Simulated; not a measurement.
Frontier orbitals of CH6GaInO, SMILES `[CH3][GaH][O][InH2]`.

```xyz
10

C    -0.632   -1.473    0.747
Ga    0.457   -0.993   -0.821
O     0.915    0.709   -1.071
In    0.378    2.420   -0.231
H    -1.116   -0.598    1.184
H    -1.398   -2.206    0.482
H     0.003   -1.930    1.512
H     1.010   -1.984   -1.903
H    -0.962    2.318    0.840
H     1.346    3.735   -0.739
```

Total charge 0; spin multiplicity 1. Correlated methods include outer-core shells of Ga, In, which these sets cover unevenly. Scalar relativity is left out up to krypton. In takes the def2 core potential. The structure was optimised at the PBE0-D4/def2-TZVP level. It is one conformer, not always the lowest. Basis def2-TZVPP.

```json
{"functional": "LDA (SPW92)", "HOMO (eV)": "-6.10", "LUMO (eV)": "-2.47", "gap (eV)": "3.63"}
{"functional": "PBE", "HOMO (eV)": "-5.93", "LUMO (eV)": "-2.21", "gap (eV)": "3.72"}
{"functional": "BLYP", "HOMO (eV)": "-5.83", "LUMO (eV)": "-2.19", "gap (eV)": "3.64"}
{"functional": "PBE0", "HOMO (eV)": "-7.25", "LUMO (eV)": "-1.47", "gap (eV)": "5.78"}
{"functional": "B3LYP", "HOMO (eV)": "-7.04", "LUMO (eV)": "-1.76", "gap (eV)": "5.28"}
{"functional": "HSE06 (plane-wave form)", "HOMO (eV)": "-6.85", "LUMO (eV)": "-1.83", "gap (eV)": "5.02"}
{"functional": "ωB97M-V", "HOMO (eV)": "-9.49", "LUMO (eV)": "-0.06", "gap (eV)": "9.43"}
```

Against PBE, PBE0 changes HOMO and LUMO by −1.31 and +0.73 eV, ωB97M-V by −3.55 and +2.15 eV. A gap of 3.73 eV thus becomes 9.43 eV for the same molecule, so an orbital gap means little without its functional.

B3LYP here is the variant with VWN-RPA as its local correlation; programs differ in this.

Wall-clock times of runs on this molecule (10 atoms): PBE0-D4/def2-TZVPP single point, 3.9 s; B97M-V/def2-TZVPP single point, 11 s; wB97M-V/def2-TZVPP single point, 14 s; PBE0-D4/def2-TZVP vibrational analysis, 2.8 min; PBE0-D4/def2-TZVP relaxation, 4.5 min. They ran on 4 threads of Arm Neoverse V1. The hosts were shared with other jobs. The program was a development build.
